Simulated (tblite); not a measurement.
A geometry optimisation, step by step.

C3H7GeN3O.
Numbering: `[CH3:1][N:2]([CH:3]=[O:4])[Ge@H:5]([NH2:6])[C:7]#[N:8]` (hydrogens: H9, H10, H11 on C1; H12 on C3; H13 on Ge5; H14, H15 on N6)

Computed with GFN2-xTB (tblite), gas phase: L-BFGS steps from a force-field or distance-geometry start until the largest atomic force falls under 0.01 eV/Å. 10 of its 126 geometries are shown.

Step 0: E = -671.6911 eV, largest atomic force 6.383 eV/Å
```
atom  x, y, z in Å  |  force x, y, z in eV/Å
C1     -1.715   -0.682   -0.613   -0.526  -0.614   0.487
N2     -0.718    0.094    0.094    0.900   1.587   1.811
C3     -1.063    0.744    1.315   -5.565  -2.542  -1.820
O4     -2.280    0.615    1.671    3.793   0.604  -0.598
Ge5     1.033    0.223   -0.525   -0.006  -0.911  -0.513
N6      2.108   -1.142    0.133   -0.551  -0.355  -0.197
C7      1.708    1.930   -0.002    0.228   0.396   0.312
N8      2.120    2.948    0.322   -0.097  -0.194  -0.120
H9     -2.658   -0.132   -0.724    0.237   0.029   0.196
H10    -1.399   -1.010   -1.609    0.382   0.390   0.224
H11    -1.925   -1.607   -0.040   -0.082   0.393  -0.137
H12    -0.409    1.330    1.910    1.059   0.240  -0.104
H13     0.968    0.135   -2.066   -0.001   0.161   0.341
H14     1.583   -1.819    0.730    0.775   0.599  -0.808
H15     2.643   -1.618   -0.619   -0.545   0.218   0.926
```

Step 14: E = -672.3040 eV, largest atomic force 0.235 eV/Å
```
atom  x, y, z in Å  |  force x, y, z in eV/Å
C1     -1.718   -0.698   -0.591    0.033  -0.023   0.009
N2     -0.718    0.088    0.112   -0.036  -0.003  -0.037
C3     -1.135    0.691    1.244   -0.037   0.053   0.074
O4     -2.246    0.614    1.702    0.028   0.005   0.023
Ge5     1.006    0.197   -0.543   -0.070   0.224   0.016
N6      2.004   -1.150    0.082    0.027   0.000  -0.006
C7      1.706    1.902    0.052    0.012  -0.016  -0.032
N8      2.129    2.933    0.311   -0.022  -0.081   0.025
H9     -2.637   -0.116   -0.688    0.058  -0.044  -0.027
H10    -1.326   -0.960   -1.574   -0.090  -0.023  -0.020
H11    -1.946   -1.607   -0.031   -0.028  -0.018  -0.026
H12    -0.328    1.284    1.721    0.043   0.012  -0.016
H13     0.914    0.226   -2.047    0.014   0.015  -0.040
H14     1.626   -1.794    0.758    0.022  -0.024  -0.005
H15     2.664   -1.602   -0.529    0.048  -0.077   0.062
```

Step 28: E = -672.3160 eV, largest atomic force 0.110 eV/Å
```
atom  x, y, z in Å  |  force x, y, z in eV/Å
C1     -1.738   -0.717   -0.592   -0.003  -0.023  -0.010
N2     -0.735    0.088    0.088   -0.001   0.013  -0.016
C3     -1.113    0.698    1.233    0.013  -0.007  -0.058
O4     -2.200    0.620    1.742    0.008   0.002   0.017
Ge5     0.988    0.218   -0.574   -0.024  -0.078  -0.074
N6      1.954   -1.156    0.037   -0.033  -0.024  -0.011
C7      1.705    1.894    0.059    0.001   0.037   0.039
N8      2.156    2.893    0.387    0.015   0.008   0.008
H9     -2.666   -0.153   -0.695    0.044   0.045   0.022
H10    -1.363   -0.989   -1.577   -0.009  -0.010  -0.021
H11    -1.960   -1.624   -0.028    0.037  -0.004   0.038
H12    -0.282    1.300    1.660   -0.032   0.000   0.025
H13     0.921    0.266   -2.083    0.002  -0.005   0.020
H14     1.608   -1.744    0.778    0.038  -0.004  -0.016
H15     2.720   -1.585   -0.456   -0.056   0.050   0.038
```

Step 42: E = -672.3617 eV, largest atomic force 0.177 eV/Å
```
atom  x, y, z in Å  |  force x, y, z in eV/Å
C1     -1.748   -0.732   -0.589   -0.018   0.001   0.000
N2     -0.742    0.111    0.032   -0.035   0.020   0.027
C3     -1.088    0.705    1.194   -0.004   0.009   0.029
O4     -2.145    0.592    1.754   -0.075   0.008   0.028
Ge5     0.970    0.217   -0.618    0.127   0.011   0.017
N6      1.797   -1.299   -0.111   -0.024   0.023  -0.041
C7      1.707    1.864    0.092    0.074   0.140   0.078
N8      2.192    2.823    0.489   -0.060  -0.151  -0.068
H9     -2.680   -0.173   -0.667   -0.045  -0.029  -0.016
H10    -1.410   -1.034   -1.579    0.028   0.021   0.011
H11    -1.925   -1.619    0.020   -0.024  -0.026  -0.002
H12    -0.260    1.332    1.590   -0.007   0.025   0.018
H13     0.941    0.291   -2.112   -0.003  -0.010  -0.106
H14     1.617   -1.630    0.827    0.050  -0.013   0.017
H15     2.769   -1.439   -0.342    0.016  -0.031   0.008
```

Step 56: E = -672.3676 eV, largest atomic force 0.044 eV/Å
```
atom  x, y, z in Å  |  force x, y, z in eV/Å
C1     -1.738   -0.726   -0.586    0.009   0.004   0.008
N2     -0.744    0.116    0.061   -0.006  -0.005   0.001
C3     -1.120    0.715    1.212    0.003   0.004  -0.009
O4     -2.195    0.607    1.741    0.009   0.006  -0.013
Ge5     0.974    0.213   -0.601   -0.032  -0.017   0.025
N6      1.804   -1.308   -0.115    0.030  -0.016   0.010
C7      1.712    1.868    0.086    0.037  -0.009   0.022
N8      2.207    2.830    0.457    0.005   0.013   0.011
H9     -2.674   -0.174   -0.676    0.003  -0.033  -0.002
H10    -1.374   -1.010   -1.573   -0.013   0.003   0.014
H11    -1.921   -1.625    0.006   -0.011   0.010  -0.011
H12    -0.303    1.343    1.631   -0.007  -0.001  -0.014
H13     0.932    0.270   -2.100   -0.010   0.009  -0.025
H14     1.675   -1.643    0.831    0.007   0.027  -0.008
H15     2.761   -1.468   -0.397   -0.024   0.004  -0.009
```

Step 69: E = -672.3715 eV, largest atomic force 0.069 eV/Å
```
atom  x, y, z in Å  |  force x, y, z in eV/Å
C1     -1.737   -0.744   -0.580   -0.001  -0.004   0.002
N2     -0.759    0.116    0.066    0.002  -0.015   0.014
C3     -1.149    0.738    1.199   -0.024   0.046  -0.031
O4     -2.232    0.648    1.715    0.001  -0.022   0.000
Ge5     0.959    0.217   -0.593    0.012  -0.015  -0.008
N6      1.801   -1.303   -0.120    0.025  -0.015  -0.001
C7      1.742    1.840    0.119    0.011   0.067   0.013
N8      2.271    2.779    0.504   -0.027  -0.051  -0.007
H9     -2.684   -0.211   -0.673   -0.001  -0.007   0.008
H10    -1.369   -1.024   -1.566   -0.002   0.003  -0.003
H11    -1.905   -1.647    0.010    0.001   0.008   0.011
H12    -0.338    1.377    1.612    0.013   0.004   0.007
H13     0.903    0.280   -2.093    0.007   0.016   0.005
H14     1.762   -1.583    0.852   -0.007  -0.003  -0.007
H15     2.731   -1.474   -0.474   -0.011  -0.013  -0.003
```

Step 83: E = -672.3745 eV, largest atomic force 0.082 eV/Å
```
atom  x, y, z in Å  |  force x, y, z in eV/Å
C1     -1.726   -0.772   -0.553    0.009   0.001   0.001
N2     -0.753    0.116    0.064   -0.005   0.021   0.011
C3     -1.169    0.784    1.162   -0.005   0.009  -0.004
O4     -2.256    0.690    1.668    0.015   0.016  -0.002
Ge5     0.967    0.225   -0.594   -0.001  -0.012   0.026
N6      1.795   -1.309   -0.147   -0.007  -0.014   0.026
C7      1.741    1.831    0.166   -0.036  -0.072  -0.017
N8      2.275    2.748    0.593    0.024   0.057   0.020
H9     -2.683   -0.254   -0.624   -0.002  -0.020  -0.024
H10    -1.377   -1.055   -1.545    0.004   0.011  -0.005
H11    -1.869   -1.671    0.048    0.028   0.005   0.017
H12    -0.378    1.458    1.557    0.001  -0.013  -0.004
H13     0.938    0.320   -2.092   -0.018   0.009  -0.016
H14     1.800   -1.575    0.830    0.002  -0.010  -0.035
H15     2.692   -1.529   -0.555   -0.008   0.012   0.005
```

Step 97: E = -672.3785 eV, largest atomic force 0.040 eV/Å
```
atom  x, y, z in Å  |  force x, y, z in eV/Å
C1     -1.694   -0.806   -0.518    0.003  -0.009   0.008
N2     -0.757    0.142    0.063    0.005  -0.012   0.008
C3     -1.196    0.863    1.117   -0.003  -0.002   0.004
O4     -2.290    0.789    1.613   -0.015   0.001  -0.009
Ge5     0.969    0.228   -0.577    0.002   0.015  -0.019
N6      1.767   -1.338   -0.190    0.023  -0.002  -0.008
C7      1.740    1.805    0.243    0.024   0.031   0.010
N8      2.256    2.721    0.695   -0.002  -0.034  -0.013
H9     -2.680   -0.344   -0.583    0.009   0.000  -0.003
H10    -1.347   -1.089   -1.512   -0.002   0.009   0.000
H11    -1.772   -1.701    0.102    0.005  -0.007   0.007
H12    -0.415    1.561    1.486   -0.003   0.007   0.003
H13     0.953    0.376   -2.073   -0.010   0.000   0.005
H14     1.837   -1.619    0.779   -0.022  -0.004  -0.005
H15     2.624   -1.579   -0.667   -0.012   0.009   0.012
```

Step 111: E = -672.3828 eV, largest atomic force 0.079 eV/Å
```
atom  x, y, z in Å  |  force x, y, z in eV/Å
C1     -1.645   -0.858   -0.463    0.003   0.008  -0.004
N2     -0.747    0.147    0.082   -0.007   0.009   0.029
C3     -1.234    0.938    1.063   -0.005  -0.010   0.001
O4     -2.347    0.887    1.518    0.030   0.001  -0.005
Ge5     0.966    0.256   -0.584    0.001   0.000   0.009
N6      1.728   -1.342   -0.263    0.009   0.006  -0.022
C7      1.774    1.782    0.297   -0.033  -0.067  -0.025
N8      2.313    2.651    0.809    0.046   0.057   0.014
H9     -2.655   -0.449   -0.504   -0.005  -0.018   0.004
H10    -1.309   -1.131   -1.463   -0.013  -0.003  -0.022
H11    -1.652   -1.751    0.164   -0.008   0.014   0.010
H12    -0.473    1.667    1.414   -0.030  -0.006  -0.015
H13     0.926    0.456   -2.074    0.017   0.013   0.002
H14     1.747   -1.673    0.692   -0.004  -0.021   0.033
H15     2.604   -1.574   -0.709    0.000   0.016  -0.008
```

Step 125: E = -672.3847 eV, largest atomic force 0.006 eV/Å
```
atom  x, y, z in Å  |  force x, y, z in eV/Å
C1     -1.629   -0.887   -0.432    0.000   0.000  -0.002
N2     -0.752    0.153    0.084    0.000  -0.002  -0.004
C3     -1.263    0.977    1.025   -0.001   0.001   0.001
O4     -2.379    0.925    1.473    0.000   0.000   0.001
Ge5     0.965    0.269   -0.573    0.000   0.001  -0.001
N6      1.711   -1.345   -0.299    0.005  -0.002   0.001
C7      1.797    1.763    0.339   -0.004  -0.005   0.001
N8      2.363    2.615    0.851    0.002   0.003   0.001
H9     -2.652   -0.512   -0.449    0.000  -0.001   0.003
H10    -1.313   -1.157   -1.439   -0.001   0.002  -0.001
H11    -1.591   -1.772    0.205    0.001   0.001  -0.002
H12    -0.520    1.735    1.349    0.000   0.004   0.000
H13     0.953    0.520   -2.057   -0.002  -0.004   0.001
H14     1.712   -1.718    0.641    0.000   0.000  -0.002
H15     2.594   -1.557   -0.740    0.000   0.000   0.002
```

**Question.** Summarise the path.

**Answer.** The energy falls by 0.6936 eV from step 0 to step 125; nine tenths of that is first reached at step 28. It falls at every step. The largest force goes from 6.383 to 0.006 eV/Å. Among the bonds N2–C3 changes most, from 1.426 to 1.351 Å; the atoms move by 0.415 Å rms after alignment.

**Question.** Follow the three bonds and two angles with the largest change from start to end.

**Answer.** 
| step | E above end (eV) | largest force (eV/Å) | N2–C3 (Å) | C3=O4 (Å) | Ge5–N6 (Å) | N2–C3–H12 (°) | N2–C3–O4 (°) |
| --- | --- | --- | --- | --- | --- | --- | --- |
| 0 | 0.6936 | 6.383 | 1.426 | 1.275 | 1.858 | 125.7 | 115.1 |
| 5 | 0.1408 | 0.588 | 1.367 | 1.198 | 1.799 | 115.1 | 124.0 |
| 11 | 0.0912 | 0.122 | 1.352 | 1.203 | 1.805 | 112.0 | 124.6 |
| 16 | 0.0771 | 0.072 | 1.350 | 1.203 | 1.792 | 111.8 | 125.3 |
| 22 | 0.0728 | 0.099 | 1.351 | 1.203 | 1.790 | 111.4 | 125.7 |
| 27 | 0.0698 | 0.129 | 1.352 | 1.202 | 1.790 | 111.1 | 125.8 |
| 33 | 0.0585 | 0.625 | 1.348 | 1.204 | 1.781 | 112.0 | 125.6 |
| 38 | 0.0308 | 0.152 | 1.351 | 1.203 | 1.795 | 110.4 | 126.2 |
| 43 | 0.0214 | 0.193 | 1.350 | 1.202 | 1.799 | 111.6 | 125.7 |
| 49 | 0.0186 | 0.048 | 1.351 | 1.203 | 1.802 | 111.5 | 125.7 |
| 54 | 0.0176 | 0.047 | 1.351 | 1.203 | 1.800 | 111.6 | 125.7 |
| 60 | 0.0152 | 0.064 | 1.350 | 1.203 | 1.802 | 111.4 | 125.8 |
| 65 | 0.0138 | 0.036 | 1.351 | 1.203 | 1.800 | 111.3 | 125.9 |
| 71 | 0.0127 | 0.059 | 1.350 | 1.203 | 1.801 | 111.5 | 125.8 |
| 76 | 0.0122 | 0.043 | 1.351 | 1.203 | 1.802 | 111.5 | 125.6 |
| 82 | 0.0105 | 0.083 | 1.351 | 1.203 | 1.800 | 111.7 | 125.6 |
| 87 | 0.0092 | 0.071 | 1.350 | 1.203 | 1.800 | 111.6 | 125.5 |
| 92 | 0.0069 | 0.055 | 1.351 | 1.203 | 1.799 | 111.5 | 125.7 |
| 98 | 0.0060 | 0.041 | 1.351 | 1.203 | 1.800 | 111.5 | 125.8 |
| 103 | 0.0038 | 0.043 | 1.352 | 1.203 | 1.800 | 111.4 | 125.7 |
| 109 | 0.0023 | 0.040 | 1.351 | 1.203 | 1.799 | 111.5 | 125.7 |
| 114 | 0.0009 | 0.048 | 1.351 | 1.203 | 1.800 | 111.6 | 125.6 |
| 120 | 0.0002 | 0.015 | 1.352 | 1.203 | 1.800 | 111.5 | 125.8 |
| 125 | 0.0000 | 0.006 | 1.351 | 1.203 | 1.799 | 111.5 | 125.7 |

The cost below is that of the whole relaxation. The run took 1.1 s of wall time on one thread, Intel Xeon Platinum 8488C (x86_64), shared host.
